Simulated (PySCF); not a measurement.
# From a computed spectrum to the compound

A species of 7 atoms with charge 0 has these harmonic modes (BP86, small Gaussian bases with core potentials, PySCF 2.14.0):

```tsv
cm⁻¹	km/mol	symmetry
2	46.2	a2''
54	9.0	e'
54	9.0	e'
116	4.3	a2''
121	0.0	e''
121	0.0	e''
132	0.0	a2'
184	0.5	e'
184	0.5	e'
412	0.0	a1'
424	155.2	e'
424	155.2	e'
2033	675.1	e'
2033	675.1	e'
2055	0.0	a1'
```

(1) Which species is it, and in which structure?

Answers

(1) Lu(NC)3 (singlet in the valence; each metal's 4f electrons, 14 of them, lie in its core potential, out of spins and levels):
```xyz
7

Lu    0.0000    0.0000    0.0000
N     2.1499    0.0000    0.0000
C     3.3502    0.0000    0.0000
N    -1.0749    1.8619    0.0000
C    -1.6751    2.9014    0.0000
N    -1.0750   -1.8619    0.0000
C    -1.6751   -2.9014    0.0000
```
Ideal gas at 298.15 K and 1 bar: S = 451.4 J/(mol K), Cp = 124.0 J/(mol K), H − H(0 K) = 29.4 kJ/mol (rigid rotor, harmonic modes, spin degeneracy alone, that of the 4f electrons in the core included; the modes under 60 cm⁻¹ make these uncertain). An lcecp potential fixes the number of 4f electrons, so in runs with it no electron can move into or out of that shell.
 This is one of several that fit.

The PySCF run behind this (7 atoms in its input) took 62 s (wall time) on 2 threads of Intel Xeon Platinum 8375C (Ice Lake). The host was shared with other jobs.
